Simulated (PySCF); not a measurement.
**The 3-electron isoelectronic series, spin-free X2C**

All values are computed (PySCF 2.14, energy differences of UHF-based or UKS calculations, no spin-orbit coupling). Each ion has its own even-tempered basis scaled to its charge (18s8p5d5f4g for the first); frozen: nothing. Ionisation energies in eV, correlation energies of the ion in mhartree.

```csv
ion,configuration,UHF,LDA,PBE,PBE0,r2SCAN,MP2 (all electrons),E_corr MP2,"NIST (with spin-orbit, Breit and QED)"
Ra⁸⁵⁺,[He] 2s1 (2S),29529.4,29511.4,29540.9,29538.1,29525.3,29529.7,-100.1,29479.8 ± 0.5 (t)
Ac⁸⁶⁺,[He] 2s1 (2S),30344.8,30326.4,30356.7,30353.7,30340.7,30345.0,-101.8,30293.1 ± 0.5 (t)
Th⁸⁷⁺,[He] 2s1 (2S),31177.2,31158.4,31189.4,31186.4,31173.2,31177.5,-103.7,31122.8 ± 0.6 (t)
Pa⁸⁸⁺,[He] 2s1 (2S),32027.6,32008.4,32040.2,32037.1,32023.7,32027.9,-105.6,31971.6 ± 0.6 (t)
U⁸⁹⁺,[He] 2s1 (2S),32895.7,32876.1,32908.8,32905.5,32891.9,32896.0,-107.4,32836.5 ± 0.6 (t)
Np⁹⁰⁺,[He] 2s1 (2S),33783.0,33762.9,33796.4,33793.1,33779.3,33783.3,-109.5,33722.2 ± 0.7 (t)
Pu⁹¹⁺,[He] 2s1 (2S),34688.8,34668.3,34702.8,34699.3,34685.2,34689.1,-111.7,34625.8 ± 0.7 (t)
Am⁹²⁺,[He] 2s1 (2S),35615.0,35594.0,35629.4,35625.9,35611.6,35615.4,-113.9,35549.4 ± 0.7 (t)
Cm⁹³⁺,[He] 2s1 (2S),36561.1,36539.7,36576.0,36572.4,36557.8,36561.5,-116.2,36493 ± 0.9 (t)
Bk⁹⁴⁺,[He] 2s1 (2S),37528.5,37506.6,37543.9,37540.1,37525.3,37528.9,-118.7,37457.6 ± 0.9 (t)
```

Each ion has its own basis, so a series isn't perfectly smooth.

NIST values marked (s) are semi-empirical, (t) theoretical. Open shells are high-spin determinants of the terms that Hund's rules give.

At high Z the X2C-1e correlation energies are inflated by the missing two-electron picture change in the 1s pairs.
